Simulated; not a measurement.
Reaction (redistribution): `CO[Si]Br` + `[OH][GaH][SH]` → `S[Si]Br` + `C[O][GaH][OH]`

Calculated with an electronic-structure code (gas phase, PBE0-D4/def2-TZVP geometries, no zero-point term in ΔE). CCSD(T)/CBS is the MP2 limit (def2-TZVPP, def2-QZVPP) plus CCSD(T) − MP2 in def2-TZVPP, frozen cores. Functionals use def2-TZVPP. B3LYP here is the variant with VWN-RPA as its local correlation; programs differ in this. HSE06 is defined as in plane-wave codes. For Br, Ga outer-core shells are correlated without core-valence functions, which leaves a few kJ/mol of doubt a bond. Scalar relativity is left out up to krypton. Each species was taken in one conformer, which may not be the lowest.

`CO[Si]Br`:

```xyz
7

C    -0.027    0.855    0.157
O     0.896   -0.070   -0.379
Si    0.974   -1.660   -0.682
Br   -1.071   -2.433    0.023
H     0.428    1.345    1.020
H    -0.250    1.607   -0.601
H    -0.949    0.356    0.462
```

`[OH][GaH][SH]`:

Z-matrix (Å, degrees):
```
Ga
S 1 2.188
O 1 1.786 2 112.6
H 1 1.554 2 124.3 3 180.0
H 2 1.345 1 92.3 3 -0.0
H 3 0.959 1 114.2 2 179.9
```

`S[Si]Br`:

```xyz
4

S    -0.512   -0.521   -0.874
Si    0.080    0.393    0.959
Br    2.179    0.935    0.331
H    -1.747   -0.807   -0.416
```

`C[O][GaH][OH]`:

Z-matrix (Å, degrees):
```
C
O 1 1.409
H 1 1.096 2 109.6
H 1 1.096 2 113.1 3 -120.9
H 1 1.095 2 109.6 3 118.3
Ga 2 1.770 1 123.0 3 120.3
O 6 1.786 2 112.7 1 0.1
H 6 1.546 2 121.2 1 -179.9
H 7 0.959 6 114.5 2 179.9
```

```
             level  ΔE (kJ/mol)  difference from CCSD(T)/CBS
          HSE06-D4         78.6                         -1.1
          BHLYP-D4         87.5                          7.8
      CAM-B3LYP-D4         87.3                          7.6
          PBE-QIDH         80.1                          0.4
               PBE         74.5                         -5.2
            revPBE         72.5                         -7.2
              BLYP         79.3                         -0.4
            r2SCAN         78.5                         -1.2
              PBE0         78.9                         -0.8
             B3LYP         83.1                          3.4
         CAM-B3LYP         87.2                          7.5
           LC-ωPBE         83.3                          3.6
     CCSD/def2-SVP         74.4                         -5.3
  CCSD(T)/def2-SVP         72.8                         -6.9
SCS-MP2/def2-TZVPP         79.3                         -0.4
     HF/def2-QZVPP         91.5                         11.8
       CCSD(T)/CBS         79.7                            0
```

Largest T1 diagnostic among the species: 0.015.

From r2SCAN to r2SCAN0 (25 % exact exchange), in def2-TZVPP and without D4, ΔE moves by +3.2 kJ/mol. In def2-TZVPP, CCSD(T) changes the Hartree–Fock value by −12.6 kJ/mol (the triples alone add −2.3 kJ/mol) and MP2 changes it by −12.9 kJ/mol. At CCSD(T), def2-SVP lies −7.0 kJ/mol from the extrapolated value and def2-TZVPP −0.5 kJ/mol.

CCSD(T)/CBS has its own doubt, a few kJ/mol and more with outer-core shells, so smaller differences from it don't rank the levels.

Wall-clock times of runs on species here (4 to 9 atoms): LC-wPBE/def2-TZVPP single point (2 runs), 2.1 to 2.7 s each on 2 threads; PBE0-D4/def2-TZVPP single point (4 runs), 1.8 to 4.1 s each on 2 threads; HSE06-D4/def2-TZVPP single point (2 runs), 2.5 to 4.6 s each on 2 threads; MP2/def2-QZVPP single point (3 runs), 10 to 25 s each on 2 threads; PBE0-D4/def2-TZVP relaxation (4 runs), 13 to 39 s each on 2 threads, plus one NVIDIA H100 GPU for one of the runs; PBE0-D4/def2-TZVP vibrational analysis (4 runs), 37 s to 2.4 min each on 2 threads, plus one NVIDIA H100 GPU for one of the runs. The processor was AMD EPYC 7R13 (where recorded). Some hosts and some GPUs were shared, so the times are rough. The program was a development build.
